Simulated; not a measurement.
# Two structures, one formula

The two ends of one reaction step of C5H13B, closed shell (PBE0-D4/def2-TZVP).

A:

B1  (-0.107, 0.299, 0.919)
C2  (0.455, 1.730, 0.599)
C3  (-1.659, 0.056, 0.924)
C4  (0.867, -0.831, 1.411)
C5  (-0.191, -1.193, -2.057)
C6  (0.687, -0.236, -2.314)
H7  (0.176, 2.391, 1.433)
H8  (1.540, 1.788, 0.489)
H9  (-0.016, 2.169, -0.285)
H10  (-2.245, 0.806, 0.388)
H11  (-1.932, -0.939, 0.561)
H12  (-1.986, 0.081, 1.974)
H13  (1.235, -0.544, 2.407)
H14  (1.764, -0.900, 0.787)
H15  (0.420, -1.823, 1.502)
H16  (-1.223, -1.121, -2.382)
H17  (0.086, -2.087, -1.509)
H18  (0.409, 0.659, -2.859)
H19  (1.719, -0.306, -1.987)
(Å)

B:

B1  (-0.542, -0.627, 0.538)
C2  (1.057, 1.816, -0.926)
C3  (-2.001, -0.838, 1.076)
C4  (0.666, -0.838, 1.517)
C5  (-0.341, -0.287, -0.983)
C6  (0.954, 0.384, -1.424)
H7  (1.016, 1.859, 0.167)
H8  (1.988, 2.291, -1.242)
H9  (0.229, 2.421, -1.307)
H10  (-2.319, 0.138, 1.471)
H11  (-2.731, -1.107, 0.307)
H12  (-2.075, -1.539, 1.911)
H13  (0.422, -0.594, 2.555)
H14  (1.596, -0.338, 1.239)
H15  (0.878, -1.918, 1.513)
H16  (-1.207, 0.269, -1.366)
H17  (-0.433, -1.276, -1.468)
H18  (1.030, 0.378, -2.517)
H19  (1.812, -0.193, -1.061)
(Å)

Basis: def2-TZVPP; cores frozen in the correlated methods. B3LYP uses VWN-RPA correlation.

Question: Which structure is lower at CCSD(T), and by how much? (Judge from chemistry; the value comes from the calculation.)

Answer: The calculation gives: B, by 21.25 kcal/mol (electronic energy, against the other). By their contacts, A is a complex of C₃H₉B ([CH3][B]([CH3])[CH3]) + C₂H₄ (C=C) and B is C₅H₁₃B ([CH3][CH2][CH2][B]([CH3])[CH3]).

All methods give the same order:

```csv
method,E(B) − E(A) (kcal/mol)
SPW92,-31.15
PBE-D4,-22.83
BLYP-D4,-16.85
r2SCAN-D4,-22.81
B97M-V,-21.81
PBE0-D4,-25.39
B3LYP-D4,-19.41
r2SCAN0-D4,-24.90
BHLYP-D4,-21.66
CAM-B3LYP-D4,-21.83
wB97X-V,-24.25
wB97M-V,-22.17
B2PLYP,-20.30
PBE-QIDH,-26.65
RPA on PBE,-20.51
HF,-17.67
MP2,-23.49
CCSD,-21.46
CCSD(T),-21.25
```

The T1 diagnostic stays at or below 0.010.

Labels in which every atom is bracketed show which atoms are joined, not bond orders.

For scale, one of the runs: CCSD(T)/def2-TZVPP, 368 basis functions, launched by `dft run in.yaml --threads 4 --pin off --events-out ev --progress --plain --max-ram 63488MiB --backend cuda --devices 0, --max-vram 37GiB`. Hardware: 4 CPU threads of an AMD EPYC 7R13 and a share of one NVIDIA H100, shared host. Wall time 7 s; peak host memory 0.88 GiB.
